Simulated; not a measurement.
Basis sets compared for trans-NiMe2(CO)2 (C₄H₆NiO₂). Charge 0, multiplicity 1. Geometry PBE0-D4/def2-SVP. The program on 4 threads of Arm Neoverse N1 on a shared host; times are rough, and most runs start from earlier orbitals.

```csv
atom,x (Å),y (Å),z (Å)
Ni1,-0.003,0.000,0.005
C2,0.021,0.322,1.961
H3,0.921,-0.079,2.452
H4,-0.856,-0.200,2.382
H5,-0.057,1.386,2.230
C6,0.922,-1.493,0.230
O7,1.521,-2.448,0.362
C8,-0.036,-0.327,-1.952
H9,0.859,0.156,-2.381
H10,-0.921,0.103,-2.445
H11,0.001,-1.396,-2.211
C12,-0.900,1.504,-0.236
O13,-1.471,2.472,-0.398
```

Binding counts from free atoms (Ni triplet, C triplet, H doublet, O triplet) in the same basis, without a counterpoise term.

| level | functions | energy (Eh) | HOMO (eV) | LUMO (eV) | binding per atom (eV) | wall time |
| --- | --- | --- | --- | --- | --- | --- |
| PBE-D4/def2-SVP | 145 | -1813.8170 | -5.43 | -2.98 | 4.61 | 3.2 s |
| PBE-D4/def2-TZVP | 267 | -1814.3937 | -5.74 | -3.15 | 4.51 | 6 s |
| r2SCAN-D4/def2-TZVP (with forces) | 267 | -1814.7928 | -5.95 | -3.05 | 4.37 | 14 s |
| PBE0-D4/def2-SVP | 145 | -1813.7815 | -6.98 | -2.08 | 4.35 | 4.5 s |
| PBE0-D4/def2-TZVP | 267 | -1814.3492 | -7.08 | -2.21 | 4.28 | 10 s |

Q: Estimate the rows for PBE-D4/def2-TZVPD, r2SCAN-D4/def2-TZVPD, PBE0-D4/def2-TZVPD.

A: 
```tsv
level	functions	energy (Eh)	HOMO (eV)	LUMO (eV)	binding per atom (eV)	wall time
PBE-D4/def2-TZVPD	330	-1814.3954	-5.76	-3.22	4.51	9.5 s
r2SCAN-D4/def2-TZVPD	330	-1814.7940	-5.96	-3.10	4.37	17 s
PBE0-D4/def2-TZVPD	330	-1814.3505	-7.09	-2.29	4.28	15 s
```
